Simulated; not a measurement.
Neutral vanadium, configuration [Ne] 3s2 3p5.75 3d3 4s2 5s0.25 (fractional occupations, a model configuration).

All-electron calculation, Dirac Kohn-Sham, PBE, spin-unpolarised, spherical densities, point nucleus; open shells fill j = l - 1/2 first. Program: a radial shooting solver on a logarithmic mesh with Libxc functionals.

Energy parts (hartree):
part                       energy
total                  -948.61179
kinetic                 958.82242
electron-nucleus      -2257.28857
Hartree                 394.86875
exchange-correlation    -45.01440

Orbitals (lengths in bohr, moments of r in powers of bohr; r(max) is where P^2 peaks):
1s1/2: occ. 2; eigenvalue (hartree) -197.2419; r(max) 0.04349; <r> 0.06644
2s1/2: occ. 2; eigenvalue (hartree) -22.25413; r(max) 0.2556; <r> 0.3080
2p1/2: occ. 2; eigenvalue (hartree) -18.77454; r(max) 0.2065; <r> 0.2721
2p3/2: occ. 4; eigenvalue (hartree) -18.51351; r(max) 0.2088; <r> 0.2749
3s1/2: occ. 2; eigenvalue (hartree) -2.67715; r(max) 0.8187; <r> 0.9458
3p1/2: occ. 2; eigenvalue (hartree) -1.73306; r(max) 0.8391; <r> 1.006
3p3/2: occ. 3.75; eigenvalue (hartree) -1.70221; r(max) 0.8457; <r> 1.015
3d3/2: occ. 3; eigenvalue (hartree) -0.27399; r(max) 0.8817; <r> 1.374
3d5/2: occ. 0; eigenvalue (hartree) -0.27143; r(max) 0.8839; <r> 1.379
4s1/2: occ. 2; eigenvalue (hartree) -0.21446; r(max) 2.680; <r> 3.208
5s1/2: occ. 0.25; eigenvalue (hartree) -0.02507; r(max) 10.37; <r> 11.43

The highest occupied level is 5s1/2 at -0.682 eV. The configuration is held as typed, so some empty levels lie below it. Summed over all electrons, <r^2> = 77.85 bohr^2, which gives a Langevin (diamagnetic) susceptibility term of -61.7 x 10^-6 cm^3/mol. The density falls to 0.001 e/bohr^3 at r = 4.62 bohr.

Timing: the run behind this needed 0.1 s of wall time on one thread of Arm Neoverse V2. The host was shared, so the time is rough.
